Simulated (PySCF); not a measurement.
Intended: CH3Be (SMILES [Be][CH3]), doublet, geometry from GFN2-xTB (such geometries of metal compounds can be far from the true shape) (the spin is typed, not shown lowest), BHANDHLYP/def2-SVPD (PySCF).

Here is a job for PySCF.
```python
from pyscf import gto, scf, dft

mol = gto.M(
    atom='''
Be   -0.900692   -0.550275   -0.766053
C     0.300628    0.183668    0.255689
H     0.868734   -0.539233    0.844182
H    -0.117636    0.882149    0.982899
H     1.047902    0.756179   -0.297003
''',
    basis='def2-svpd',
    charge=0,
    spin=1,
    verbose=4,
)

mf = dft.UKS(mol)
mf = mf.define_xc_('0.5*HF + 0.5*B88, LYP', xctype='GGA')
mf.kernel()
```

It wrote (shortened):

```
PySCF version 2.14.0

[INPUT] verbose = 4
[INPUT] num. atoms = 5
[INPUT] num. electrons = 13
[INPUT] charge = 0
[INPUT] spin (= nelec alpha-beta = 2S) = 1
[INPUT] symmetry False subgroup None
[INPUT] Mole.unit = angstrom
[INPUT] Symbol           X                Y                Z      unit          X                Y                Z       unit  Magmom
[INPUT]  1 Be    -0.900692000000  -0.550275000000  -0.766053000000 AA   -1.702061202587  -1.039869043195  -1.447630366901 Bohr   0.0
[INPUT]  2 C      0.300628000000   0.183668000000   0.255689000000 AA    0.568104585376   0.347082217847   0.483182183064 Bohr   0.0
[INPUT]  3 H      0.868734000000  -0.539233000000   0.844182000000 AA    1.641669335098  -1.019002687328   1.595272779288 Bohr   0.0
[INPUT]  4 H     -0.117636000000   0.882149000000   0.982899000000 AA   -0.222299822389   1.667020011059   1.857409918109 Bohr   0.0
[INPUT]  5 H      1.047902000000   0.756179000000  -0.297003000000 AA    1.980247785384   1.428971211147  -0.561254328174 Bohr   0.0

nuclear repulsion = 19.5957174971648
number of shells = 26
number of NR pGTOs = 82
number of NR cGTOs = 56
basis = def2-svpd
ecp = {}

******** <class 'pyscf.dft.uks.UKS'> ********
method = UKS
initial guess = minao
damping factor = 0
level_shift factor = 0
DIIS = <class 'pyscf.scf.diis.CDIIS'>
diis_start_cycle = 1
diis_space = 8
diis_damp = 0
SCF conv_tol = 1e-09
SCF conv_tol_grad = None
SCF max_cycles = 50
direct_scf = True
direct_scf_tol = 1e-13
number electrons alpha = 7  beta = 6
XC library pyscf.dft.libxc version 7.1.2
    S. Lehtola, C. Steigemann, M. J. T. Oliveira, and M. A. L. Marques,  SoftwareX 7, 1–5 (2018)
XC functionals = LDA,VWN
    P. A. M. Dirac,  Math. Proc. Cambridge Philos. Soc. 26, 376 (1930)
    F. Bloch,  Z. Phys. 57, 545 (1929)
    S. H. Vosko, L. Wilk, and M. Nusair,  Can. J. Phys. 58, 1200 (1980)
radial grids:
    Treutler-Ahlrichs [JCP 102, 346 (1995); DOI:10.1063/1.469408] (M4) radial grids

becke partition: Becke, JCP 88, 2547 (1988); DOI:10.1063/1.454033
pruning grids: <function nwchem_prune>
grids dens level: 3
symmetrized grids: False
atomic radii adjust function: <function treutler_atomic_radii_adjust>
small_rho_cutoff = 0
Set gradient conv threshold to 3.16228e-05
tot grids = 57264
init E= -50.0144959488852

cycle= 1 E= -50.1045036443803  delta_E= -0.09  |g|= 0.083  |ddm|= 2.42
cycle= 2 E= -50.1074772425483  delta_E= -0.00297  |g|= 0.0485  |ddm|= 1.06
cycle= 3 E= -50.1100967386202  delta_E= -0.00262  |g|= 0.0194  |ddm|= 0.403
cycle= 4 E= -50.1103916143847  delta_E= -0.000295  |g|= 0.00606  |ddm|= 0.0731
cycle= 5 E= -50.1104090549457  delta_E= -1.74e-05  |g|= 0.00367  |ddm|= 0.0252
cycle= 6 E= -50.1104182881518  delta_E= -9.23e-06  |g|= 0.000106  |ddm|= 0.00526
cycle= 7 E= -50.1104182976187  delta_E= -9.47e-09  |g|= 3.01e-05  |ddm|= 0.000481
cycle= 8 E= -50.1104182985372  delta_E= -9.19e-10  |g|= 4.04e-06  |ddm|= 0.000215
Extra cycle  E= -50.1104182984944  delta_E= 4.29e-11  |g|= 9.62e-06  |ddm|= 3.44e-05
converged SCF energy = -50.1104182984944  <S^2> = 0.750146  2S+1 = 2.000146
```

Q: Find the mistake and give the fix.

A: The hybrid was given through define_xc_ with an HF term. The run ends without an error, but the exact-exchange term is dropped: -50.11042 Eh against -54.51353 Eh for the correct input. Mend: mf.xc = 'bhandhlyp'.
```diff
 mf = dft.UKS(mol)
-mf = mf.define_xc_('0.5*HF + 0.5*B88, LYP', xctype='GGA')
+mf.xc = 'bhandhlyp'
 mf.kernel()
```
